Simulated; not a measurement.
Task: The table gives one normalised radial function P(r) = r R(r) of U4+ in [Rn] 7p2 (r in bohr). All-electron calculation, scalar-relativistic Kohn-Sham, PBE, spin-polarised, spherical densities, finite nucleus; open shells are filled with parallel spins first (spin-orbit coupling, left out, can overturn this in heavy ions); Fermi nuclear charge, rms radius 5.8571 fm. Program: a radial shooting solver on a logarithmic mesh with Libxc functionals.

r	P
0.0026	0.0054
0.003552	0.0088
0.004891	0.0143
0.006682	0.0225
0.009129	0.0345
0.01247	0.0506
0.01704	0.0694
0.02328	0.0859
0.0318	0.0892
0.04344	0.0639
0.05935	0.0004
0.08108	-0.0832
0.1108	-0.1243
0.1513	-0.0518
0.2084	0.1097
0.2847	0.1681
0.3889	-0.0065
0.5314	-0.2322
0.7259	-0.1628
0.9917	0.1978
1.355	0.3850
1.851	0.0618
2.529	-0.4825
3.454	-0.6772
4.719	-0.3771
6.447	-0.0917
8.808	-0.0079

Which n and l does it have? It may be an empty orbital.

Result: n = 7, l = 1: the number of nodes gives n - l - 1 = 5, the rise at small r (about r^(l+1), flatter next to the nucleus through relativity) gives l, and the extent must fit the shell. The curve is that of 7p up; the table hardly tells the two spins apart. 7p up: eigenvalue -28.477 eV, 5 radial nodes at r = 0.0594, 0.169, 0.386, 0.846, 1.92 bohr, <r> = 3.38 bohr, 90 % of the charge inside 4.67 bohr.

The run behind this took 0.43 s (wall time) on one thread (processor not recorded).
